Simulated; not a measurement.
Task: All-electron atom: Ac in [Rn] 6d1 7s2. All-electron calculation, scalar-relativistic Kohn-Sham, PBEsol, spin-polarised, spherical densities, finite nucleus; open shells are filled with parallel spins first (spin-orbit coupling, left out, can overturn this in heavy ions); Fermi nuclear charge, rms radius 5.6697 fm. Program: a radial shooting solver on a logarithmic mesh with Libxc functionals. Some entries of the table are withheld. Estimate them.

| orbital | occ. | eigenvalue (eV) | <r> (bohr) |
|---|---|---|---|
| 1s down | 1 | -106954.6 | 0.01434 |
| 1s up | 1 | -106954.6 | 0.01434 |
| 2s up | 1 | -19747.59 | 0.06023 |
| 2s down | 1 | -19747.58 | 0.06023 |
| 2p up | 3 | -16596.11 | 0.05563 |
| 2p down | 3 | -16596.10 | 0.05563 |
| 3s up | 1 | -4924.549 | 0.1553 |
| 3s down | 1 | -4924.544 | 0.1553 |
| 3p up | 3 | -4041.472 | 0.1588 |
| 3p down | 3 | -4041.467 | 0.1588 |
| 3d up | 5 | -3232.976 | 0.1442 |
| 3d down | 5 | -3232.969 | 0.1442 |
| 4s up | 1 | -1223.118 | 0.3379 |
| 4s down | 1 | -1223.110 | 0.3379 |
| 4p up | 3 | -934.0982 | 0.3626 |
| 4p down | 3 | -934.0902 | 0.3626 |
| 4d up | 5 | -629.0648 | 0.3774 |
| 4d down | 5 | -629.0553 | 0.3774 |
| 4f up | 7 | -300.8103 | 0.3788 |
| 4f down | 7 | -300.7999 | 0.3788 |
| 5s up | 1 | -262.4152 | 0.7142 |
| 5s down | 1 | -262.3847 | 0.7142 |
| 5p up | 3 | -175.0719 | 0.8046 |
| 5p down | 3 | -175.0435 | 0.8047 |
| 5d up | 5 | -80.1022 | 0.9609 |
| 5d down | 5 | -80.0764 | 0.9608 |
| 6s up | 1 | -40.6292 | 1.601 |
| 6s down | 1 | -40.4877 | 1.597 |
| 6p up | 3 | -20.2600 | 1.980 |
| 6p down | 3 | -19.9729 | 1.971 |
| 7s up | 1 | -4.1428 | (1) |
| 7s down | 1 | -3.7403 | (2) |
| 6d up | 1 | -2.4666 | 3.511 |
| 6d down | 0 | -2.0219 | 3.587 |
| 7p up | 0 | (3) | (4) |
| 7p down | 0 | (5) | (6) |

Result: 
(1) 7s up <r> (bohr): 4.284
(2) 7s down <r> (bohr): 4.365
(3) 7p up eigenvalue (eV): -1.2594
(4) 7p up <r> (bohr): 6.148
(5) 7p down eigenvalue (eV): -1.0355
(6) 7p down <r> (bohr): 6.401

Timing: the calculation behind this took 0.28 s on one thread (processor not recorded).
